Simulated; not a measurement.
Reactions of `BC(C)O[SiH3]`.

Isolated molecules relaxed with PBE0-D4/def2-TZVP; ΔE leaves out vibrations. CCSD(T)/CBS is the MP2 limit (def2-TZVPP, def2-QZVPP) plus CCSD(T) − MP2 in def2-TZVPP, frozen cores. This one scheme is used for every species. Functionals use def2-TZVPP. One conformer a species, not always the lowest.

```tsv
reaction	PBE-D4 (kcal/mol)	ωB97M-V (kcal/mol)	MP2/CBS(def2) (kcal/mol)	r2SCAN-D4 (kcal/mol)	CCSD(T)/CBS(def2) (kcal/mol)
`BC(C)O[SiH3]` + `BC` → `BCC(B)C` + `O[SiH3]`	-17.5	-13.9	-19.1	-15.3	-14.6
`BC(C)O[SiH3]` + `O[SiH3]` → `BO[SiH3]` + `CCO[SiH3]`	-34.6	-35.7	-35.8	-35.8	-35.7
`BC(C)O[SiH3]` + `N[SiH](O)S` → `CS[SiH](N)O` + `BCO[SiH3]`	2.9	3.9	3.8	3.5	4.1
`BC(C)O[SiH3]` → `CCBO[SiH3]`	-54.5	-55.4	-57.0	-55.9	-55.8
`BC(C)O[SiH3]` + `CNB(C)N` → `BNB(C)N` + `CC(C)O[SiH3]`	-45.5	-46.5	-47.9	-46.9	-47.1
`BC(C)O[SiH3]` + `CN[SiH2]Cl` → `BN(C)[SiH2]Cl` + `CCO[SiH3]`	-35.3	-35.4	-36.6	-35.6	-35.9
`BC(C)O[SiH3]` + `NCS` → `BNCS` + `CCO[SiH3]`	-41.2	-40.4	-40.9	-41.2	-40.4
```

Largest T1 diagnostic: 0.013, for `BO[SiH3]`.

Wall times of runs on species here (6 to 15 atoms): PBE-D4/def2-TZVPP single point (17 runs), 0.95 to 4 s each; PBE0-D4/def2-TZVP vibrational analysis (14 runs), 22 s to 4.1 min each. They ran on 2 to 4 threads of various Arm Neoverse and Intel Xeon processors (where recorded). Some hosts were shared with other jobs. The program was a development build.
